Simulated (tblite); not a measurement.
C4H13BrOSi2.
Atom-mapped SMILES: `[CH3:1][CH2:2][O:3][Si@H:4]([Br:5])[CH2:6][CH2:7][SiH3:8]` (hydrogens: H9, H10, H11 on C1; H12, H13 on C2; H14 on Si4; H15, H16 on C6; H17, H18 on C7; H19, H20, H21 on Si8)

Computed with GFN2-xTB (tblite), gas phase: L-BFGS steps from a force-field or distance-geometry start until the largest atomic force falls under 0.01 eV/Å.

Step 13: E = -731.7506 eV
```
atom  x, y, z in Å  |  force x, y, z in eV/Å
C1     -3.6638    0.7984    0.2142    0.010   0.099   0.028
C2     -2.6919   -0.3619    0.2874    0.006  -0.128   0.013
O3     -1.5850   -0.1475   -0.5537    0.042   0.054  -0.022
Si4    -0.2493   -1.0434   -0.6867   -0.053  -0.054   0.094
Br5    -0.7855   -3.1018   -0.0179    0.065  -0.033   0.010
C6      1.1667   -0.3773    0.3891    0.021   0.027  -0.004
C7      2.2648    0.1872   -0.5141    0.027   0.017   0.007
Si8     3.7209    0.9011    0.4781   -0.010   0.007  -0.017
H9     -3.3802    1.5823    0.9039    0.060   0.155   0.110
H10    -3.6641    1.2207   -0.7840   -0.055  -0.068  -0.150
H11    -4.6621    0.4564    0.4639   -0.048   0.013   0.005
H12    -3.1813   -1.2842   -0.0275   -0.105  -0.160  -0.112
H13    -2.3470   -0.5180    1.3120   -0.004   0.037   0.125
H14    -0.0068   -1.1598   -2.1141    0.011   0.056   0.066
H15     0.7906    0.4222    1.0353   -0.021   0.002  -0.056
H16     1.6087   -1.1160    1.0633   -0.091  -0.101  -0.125
H17     1.8310    0.9587   -1.1568    0.058  -0.096  -0.016
H18     2.6250   -0.6141   -1.1658   -0.035   0.122  -0.050
H19     4.5639   -0.2103    0.9103    0.049  -0.022   0.055
H20     3.1675    1.5968    1.6397    0.031   0.055   0.046
H21     4.4690    1.8274   -0.3677    0.043   0.019  -0.007
```

Step 14: E = -731.7572 eV
```
atom  x, y, z in Å  |  force x, y, z in eV/Å
C1     -3.6676    0.8003    0.2131    0.007   0.113   0.016
C2     -2.7009   -0.3667    0.2868   -0.067  -0.083   0.051
O3     -1.5952   -0.1581   -0.5536    0.070   0.061  -0.035
Si4    -0.2562   -1.0489   -0.6820    0.017   0.019   0.019
Br5    -0.7786   -3.1083   -0.0206    0.050  -0.074   0.034
C6      1.1680   -0.3793    0.3835    0.015   0.026   0.059
C7      2.2687    0.1900   -0.5109    0.023   0.018  -0.032
Si8     3.7244    0.9043    0.4769    0.046   0.005   0.054
H9     -3.3712    1.5868    0.8988    0.018   0.091   0.038
H10    -3.6669    1.2146   -0.7911   -0.079  -0.081  -0.059
H11    -4.6691    0.4647    0.4712    0.045   0.054  -0.022
H12    -3.1972   -1.2866   -0.0261   -0.089  -0.154  -0.100
H13    -2.3571   -0.5177    1.3120   -0.002   0.005   0.138
H14    -0.0231   -1.1555   -2.1126    0.025   0.050   0.075
H15     0.7969    0.4151    1.0381   -0.054   0.028  -0.062
H16     1.6117   -1.1187    1.0547   -0.082  -0.143  -0.113
H17     1.8404    0.9616   -1.1543    0.015  -0.059  -0.048
H18     2.6366   -0.6058   -1.1620   -0.040   0.060  -0.094
H19     4.5697   -0.2058    0.9119    0.032  -0.015   0.051
H20     3.1753    1.6036    1.6376    0.022   0.058   0.054
H21     4.4827    1.8276   -0.3625    0.028   0.021  -0.026
```

Step 15: E = -731.7629 eV
```
atom  x, y, z in Å  |  force x, y, z in eV/Å
C1     -3.6702    0.8034    0.2126    0.014   0.072   0.002
C2     -2.7091   -0.3720    0.2870   -0.104  -0.019   0.066
O3     -1.6026   -0.1652   -0.5535    0.045   0.033   0.001
Si4    -0.2616   -1.0533   -0.6774    0.061   0.077  -0.035
Br5    -0.7719   -3.1149   -0.0219    0.040  -0.089   0.047
C6      1.1690   -0.3805    0.3793    0.006   0.013   0.074
C7      2.2721    0.1923   -0.5087    0.021   0.014  -0.049
Si8     3.7278    0.9068    0.4766    0.085   0.008   0.102
H9     -3.3637    1.5924    0.8958   -0.019   0.020  -0.045
H10    -3.6704    1.2079   -0.7982   -0.084  -0.080   0.034
H11    -4.6739    0.4723    0.4767    0.109   0.091  -0.034
H12    -3.2110   -1.2911   -0.0273   -0.041  -0.084  -0.059
H13    -2.3652   -0.5172    1.3144   -0.021  -0.030   0.092
H14    -0.0350   -1.1509   -2.1094    0.038   0.038   0.064
H15     0.8009    0.4101    1.0391   -0.069   0.044  -0.051
H16     1.6118   -1.1238    1.0455   -0.064  -0.157  -0.085
H17     1.8483    0.9627   -1.1534   -0.027  -0.008  -0.070
H18     2.6449   -0.5978   -1.1610   -0.034  -0.003  -0.118
H19     4.5750   -0.2025    0.9143    0.014  -0.005   0.046
H20     3.1820    1.6100    1.6371    0.019   0.053   0.050
H21     4.4940    1.8281   -0.3588    0.011   0.013  -0.031
```

Step 16: E = -731.7680 eV
```
atom  x, y, z in Å  |  force x, y, z in eV/Å
C1     -3.6717    0.8072    0.2124    0.024   0.002  -0.009
C2     -2.7172   -0.3770    0.2884   -0.089   0.035   0.056
O3     -1.6084   -0.1699   -0.5528   -0.003  -0.016   0.062
Si4    -0.2653   -1.0558   -0.6734    0.066   0.098  -0.054
Br5    -0.7652   -3.1223   -0.0220    0.038  -0.064   0.045
C6      1.1700   -0.3812    0.3766    0.004  -0.002   0.048
C7      2.2753    0.1945   -0.5075    0.022   0.007  -0.047
Si8     3.7320    0.9091    0.4780    0.086   0.011   0.108
H9     -3.3575    1.5981    0.8930   -0.038  -0.030  -0.112
H10    -3.6749    1.2006   -0.8041   -0.073  -0.060   0.092
H11    -4.6762    0.4802    0.4808    0.121   0.109  -0.025
H12    -3.2231   -1.2964   -0.0300    0.014   0.013  -0.005
H13    -2.3724   -0.5171    1.3182   -0.050  -0.063   0.019
H14    -0.0435   -1.1460   -2.1052    0.050   0.025   0.031
H15     0.8026    0.4071    1.0387   -0.064   0.045  -0.030
H16     1.6100   -1.1317    1.0357   -0.043  -0.140  -0.052
H17     1.8543    0.9633   -1.1542   -0.054   0.033  -0.069
H18     2.6510   -0.5909   -1.1628   -0.028  -0.047  -0.115
H19     4.5797   -0.1999    0.9176    0.003   0.002   0.042
H20     3.1882    1.6164    1.6377    0.020   0.044   0.040
H21     4.5034    1.8288   -0.3563   -0.006  -0.001  -0.026
```

**Question.** Estimate the geometry and energy of step 17. (The exact step hangs on the optimiser's Hessian estimate; all steps are aligned on step 16, rigid shifts and turns removed.)

**Answer.** E = -731.7727 eV, largest force 0.152 eV/Å
```
atom  x, y, z in Å  |  force x, y, z in eV/Å
C1     -3.6723    0.8104    0.2122    0.029  -0.060  -0.014
C2     -2.7256   -0.3812    0.2906   -0.035   0.058   0.029
O3     -1.6137   -0.1742   -0.5509   -0.038  -0.056   0.113
Si4    -0.2675   -1.0564   -0.6704    0.040   0.079  -0.040
Br5    -0.7583   -3.1301   -0.0212    0.045  -0.007   0.031
C6      1.1711   -0.3818    0.3749    0.012  -0.011  -0.001
C7      2.2787    0.1965   -0.5074    0.023   0.000  -0.037
Si8     3.7370    0.9113    0.4811    0.050   0.010   0.072
H9     -3.3527    1.6031    0.8887   -0.033  -0.045  -0.141
H10    -3.6803    1.1930   -0.8081   -0.051  -0.028   0.095
H11    -4.6764    0.4892    0.4840    0.075   0.099   0.002
H12    -3.2337   -1.3010   -0.0326    0.054   0.096   0.044
H13    -2.3799   -0.5182    1.3222   -0.078  -0.087  -0.038
H14    -0.0497   -1.1410   -2.1010    0.060   0.013  -0.014
H15     0.8028    0.4053    1.0377   -0.039   0.026  -0.009
H16     1.6072   -1.1416    1.0259   -0.025  -0.094  -0.023
H17     1.8587    0.9643   -1.1563   -0.059   0.048  -0.043
H18     2.6556   -0.5854   -1.1667   -0.028  -0.059  -0.086
H19     4.5842   -0.1978    0.9215   -0.001   0.002   0.043
H20     3.1941    1.6231    1.6392    0.021   0.034   0.030
H21     4.5116    1.8293   -0.3546   -0.022  -0.016  -0.014
```

The energy changes by -0.0047 eV. The first-order estimate −F·Δx gives -0.0064 eV and the mean of the old and new forces, exact on a quadratic surface, -0.0046 eV. The step makes an angle of 67° with the force vector and moves no atom by more than 0.014 Å.

The cost below is that of the whole relaxation. Time: 10 s wall. Hardware: one thread, Intel Xeon at 2.50 GHz (x86_64), no GPU (shared host).
